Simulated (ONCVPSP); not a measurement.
# LDA (Perdew-Wang 92) ONCV dataset for protactinium, scalar-relativistic all-electron reference.

* Element: Pa
* Generator: ONCVPSP 4.0.1
* Type: optimised norm-conserving Vanderbilt (ONCV)
* Functional: LDA (Perdew-Wang 92)
* Relativity: scalar-relativistic
* Frozen core: [Xe] 4f14 5d10
* Valence charge: 13
* Reference configuration: 5f1 6s2 6p6 6d2 7s2
* Partial waves: 6s+7s: rc 2.40 bohr, ncon 4, nbas 8, qcut 4.4 1/bohr, 2 projectors; 6p: rc 1.90 bohr, ncon 5, nbas 8, qcut 4.2 1/bohr, 2 projectors, debl 0.7 Ha; 6d: rc 3.75 bohr, ncon 3, nbas 7, qcut 4.8 1/bohr, 2 projectors, debl 2.9 Ha; 5f: rc 1.90 bohr, ncon 4, nbas 8, qcut 9.5 1/bohr, 2 projectors, debl 3.2 Ha
* Local potential: polynomial inside 1.75 bohr (lpopt 3, dvloc0 4 Ha)
* Core correction: none

In the p channel the program set the typed energies aside and used -0.901, 0.250 Ha.

Poles of the logarithmic derivatives, all-electron (AE) and pseudo (PS). s: poles at -1.6, 3.1 (AE) and -1.6, 3.8 (PS) Ha. p: poles at 0.9 (AE) and 0.9 (PS) Ha. d: poles at 0.1, 1.8, 4.4 (AE) and 0.1, 1.7, 4.2 (PS) Ha. f: poles at 0.4 (AE) and 0.4 (PS) Ha. Test radii: s 2.44, p 1.92, d 3.80, f 1.92 bohr.

* Cutoffs needed: 38 Ha and 50 Ha (the cutoffs (Ha) at which the residual kinetic energy of the hardest occupied pseudo-wave falls to 1 and 0.1 mHa per electron)
* Ghost test: no bound ghost flagged; GHOST(+) flagged for s at 196.1 eV, s at 474.1 eV
* Largest excitation error: -47 meV (all-electron minus pseudo) for 5f2 6s2 6p6 6d0 7s2 7p1, out of 4 test configurations

Cost: the ONCVPSP run behind this took 7.6 s of wall time on one thread (processor not recorded).
